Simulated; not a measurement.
Reactions of CH7NOSi (`OCN[SiH3]`).

Gas-phase electronic energies from the program, PBE0-D4/def2-TZVP geometries. CBS: MP2 limit from def2 TZ/QZ plus the TZ coupled-cluster correction, frozen cores. This one scheme is used for every species. For Ge outer-core shells are correlated without core-valence functions, which leaves a few kJ/mol of doubt a bond. Scalar relativity is left out up to krypton. One conformer a species, not always the lowest.

Problem. Order these by ΔE at CCSD(T)/CBS, lowest first. (Best estimate.)
A. `OCN[SiH3]` → `NCO[SiH3]`
B. `OCN[SiH3]` + `N[SiH2]S[SiH2]N` → `N[SiH2]NCO` + `N[SiH2]S[SiH3]`
C. `OCN[SiH3]` + `CB1B[SiH2]1` → `[SiH3]B1B[SiH2]1` + `CNCO`
D. `OCN[SiH3]` + `CBO` → `CBOCO` + `N[SiH3]`
E. `OCN[SiH3]` + `CB[S][GeH3]` → `[SiH3][S][GeH3]` + `CBNCO`
F. `OCN[SiH3]` + `[OH][AlH][SiH2]O` → `OCN[SiH2]O` + `O[SiH2][AlH2]`
G. `OCN[SiH3]` + `OCC(O)CF` → `OCN[SiH2]F` + `CC(O)CO`

Solution. G (-59.7 kcal/mol), E (-16.8 kcal/mol), A (-10.4 kcal/mol), B (-0.7 kcal/mol), D (+1.7 kcal/mol), F (+6.9 kcal/mol), C (+24.8 kcal/mol).

Largest T1 diagnostic: 0.015, for `CB1B[SiH2]1`.

Wall times of runs on species here: PBE0-D4/def2-TZVP vibrational analysis (13 runs), 15 s to 4.8 min each. They ran on 2 to 4 threads of various Arm Neoverse processors (where recorded). Some shared hosts; development build.
